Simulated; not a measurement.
Reactions of `O[SiH](O)[SiH2]Cl`.

Calculated with an electronic-structure code (gas phase, PBE0-D4/def2-TZVP geometries, no zero-point term in ΔE). CCSD(T)/CBS adds triple-zeta CCSD(T) − MP2 to the extrapolated MP2 energy (def2 sets, frozen cores). This one scheme is used for every species. For Br, Ge outer-core shells are correlated without core-valence functions, which leaves a few kJ/mol of doubt a bond. Scalar relativity is left out up to krypton. Each species was taken in one conformer, which may not be the lowest.

Question: Order these by ΔE at CCSD(T)/CBS, lowest first. (Best estimate.)
A. `O[SiH](O)[SiH2]Cl` + `N=C=O` → `O=C=N[SiH2]Cl` + `O[SiH2]O`
B. `O[SiH](O)[SiH2]Cl` + `O[SiH](O)F` → `O[SiH](O)O[SiH](O)F` + `[SiH3]Cl`
C. `O[SiH](O)[SiH2]Cl` + `[GeH][Br]` → `O[SiH](O)[SiH3]` + `[Cl][Ge][Br]`
D. `O[SiH](O)[SiH2]Cl` + `O[Si@H](F)C[Si@H](O)F` → `O[SiH](O)C[SiH](O)F` + `O[SiH](F)[SiH2]Cl`
E. `O[SiH](O)[SiH2]Cl` + H–F → `O[SiH](O)F` + `[SiH3]Cl`
F. `O[SiH](O)[SiH2]Cl` + `C[SiH2]C#N` → `N#C[SiH2]Cl` + `C[SiH2][SiH](O)O`
G. `O[SiH](O)[SiH2]Cl` + `CN[SiH2]F` → `CN([SiH2]F)[SiH](O)O` + `[SiH3]Cl`
H. `O[SiH](O)[SiH2]Cl` + `C1C[SiH2]1` → `Cl[SiH2][SiH]1CC1` + `O[SiH2]O`

Answer: E (-178.3 kJ/mol), B (-156.0 kJ/mol), A (-110.3 kJ/mol), G (-90.6 kJ/mol), C (-49.4 kJ/mol), H (-25.6 kJ/mol), D (-9.1 kJ/mol), F (+14.9 kJ/mol).

Largest T1 diagnostic: 0.018, for `N=C=O`.

Wall times of runs on species here: PBE0-D4/def2-TZVP vibrational analysis (14 runs), 1.2 s to 3.2 min each. They ran on 2 to 4 threads of various AMD EPYC, Arm Neoverse and Intel Xeon processors (where recorded), plus one NVIDIA H100 GPU for one of the runs. Some shared hosts and GPUs; development build.
